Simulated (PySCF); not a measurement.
## Ra(82+) (radium, charge +82): Hartree-Fock from Schrödinger to Dirac-Coulomb-Breit

Occupied: 1s1/2, 2s1/2, 2p1/2. Hartree-Fock calculated with PySCF 2.14 in an even-tempered Gaussian basis (15 s from 25 bohr⁻², ratio 2.7; 13 p from 30 bohr⁻², ratio 2.7), Gaussian nucleus throughout. NR is non-relativistic, sf-X2C the spin-free one-electron X2C Hamiltonian, X2C adds the bare one-electron spin-orbit term, X2C-SNSO screens it by Boettger's factors, DC is four-component Dirac-Coulomb, and the Gaunt and Breit terms are added at first order (total energies over the DC spinors, levels after relaxing the spinors in that mean field). QED terms are absent. Levels marked empty are virtual spinors of this ion.

```json
{"level (eV)": "1s1/2", "X2C": "-114652.1", "X2C-SNSO": "-114656.6"}
{"level (eV)": "2s1/2", "X2C": "-28258.1", "X2C-SNSO": "-28259.4"}
{"level (eV)": "2p1/2", "X2C": "-27956.3", "X2C-SNSO": "-27884.7"}
{"level (eV)": "2p3/2 (empty)", "X2C": "-24164.2", "X2C-SNSO": "-24183.6"}
{"level (eV)": "3s1/2 (empty)", "X2C": "-11764.6", "X2C-SNSO": "-11764.9"}
```

**Question.** Where do the four-component calculations put these levels?

**Answer.** 1s1/2: DC -114781.7, DC+Gaunt -114407.7, DC+Breit -114419.6; 2s1/2: DC -28279.0, DC+Gaunt -28237.6, DC+Breit -28241.4; 2p1/2: DC -27909.4, DC+Gaunt -27824.9, DC+Breit -27833.4; 2p3/2 (empty): DC -24188.1, DC+Gaunt -24151.5, DC+Breit -24160.0; 3s1/2 (empty): DC -11770.0, DC+Gaunt -11758.4, DC+Breit -11760.1 (eV).

```json
{"Hamiltonian": "X2C", "E (hartree)": "-12914.2836", "E − E(DC) (hartree)": "3.7796", "CPU seconds": "0.24"}
{"Hamiltonian": "X2C-SNSO", "E (hartree)": "-12908.9566", "E − E(DC) (hartree)": "9.1066", "CPU seconds": "0.24"}
{"Hamiltonian": "DC", "E (hartree)": "-12918.0632", "E − E(DC) (hartree)": "0.0000", "CPU seconds": "13"}
{"Hamiltonian": "DC+Gaunt", "E (hartree)": "-12899.2425", "E − E(DC) (hartree)": "18.8208", "CPU seconds": "21"}
{"Hamiltonian": "DC+Breit", "E (hartree)": "-12900.1716", "E − E(DC) (hartree)": "17.8917", "CPU seconds": "59"}
```

Weight of the small component: 1s1/2 0.115, 2s1/2 0.0283, 2p1/2 0.0282, 2p3/2 0.0245, 3s1/2 0.0118.

Koopmans' value for the highest occupied level at DC+Breit: 27833.4 eV, against an ionisation energy of 27830 ± 170 eV (theoretical estimate listed by NIST; NIST Atomic Spectra Database, ionization energies); the former lacks relaxation, correlation, QED and recoil.

The whole ladder took 96 s of wall time on 1 thread of Neoverse-N1 (shared host), launched as `OMP_NUM_THREADS=1 python relrun2.py TASK.json OUT` (a driver that calls PySCF for each Hamiltonian).
